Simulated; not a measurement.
Which method gave which barrier?

Saddle point of C₂H₈SSi, closed shell (C₂H₈SSi (C[SiH](C)S) → C₂H₆SSi (C[Si](C)=S) + H₂; bonds formed: H2–H4; bonds broken: Si1–H2, S3–H4), PBE0-D4/def2-TZVP structure:

```xyz
12
angstrom
Si 0.0420 -0.3164 -0.3879
H -0.6414 0.8769 -1.4156
S 0.2508 -1.6572 -1.8908
H -0.4395 0.0803 -1.9379
C 1.4959 0.6366 0.2569
C -1.3288 -0.4682 0.8513
H 2.0695 -0.0299 0.9107
H 2.1516 0.9383 -0.5610
H 1.1984 1.5132 0.8366
H -1.0430 -1.2405 1.5742
H -2.2503 -0.7953 0.3679
H -1.5054 0.4621 1.3957
```

Program: an electronic-structure code. Basis: def2-TZVPP, with def2-QZVPP for the basis limit. Cores are frozen in the correlated methods. B3LYP uses VWN-RPA correlation. Extrapolation: Hartree–Fock as exp(−7.88 √X), correlation as X^−2.97. Four methods, as single points on the PBE0-D4 structures, gave these electronic barriers from the start structure: 1.670, 2.084, 2.296, 2.675 eV.

Q: The methods were, in alphabetical order, B3LYP-D4, BHLYP-D4, HF, SPW92. Which gave which? (Judge from chemistry; the calculation decides.)

A: By the calculation: SPW92 1.670; B3LYP-D4 2.084; BHLYP-D4 2.296; HF 2.675 eV. For comparison, CCSD(T) at an estimated basis limit (MP2 extrapolated from triple and quadruple zeta, plus CCSD(T) − MP2 in triple zeta) gives 2.129 eV.

T1 diagnostic: at most 0.015.

For scale, one of the runs: CCSD(T)/def2-TZVPP, 258 basis functions, launched by `dft run in.yaml --threads 4 --pin off --events-out ev --progress --plain --max-ram 9574MiB`. Hardware: 4 CPU threads of an Arm Neoverse V1, shared host. Wall time 110 s; peak host memory 5.6 GiB.
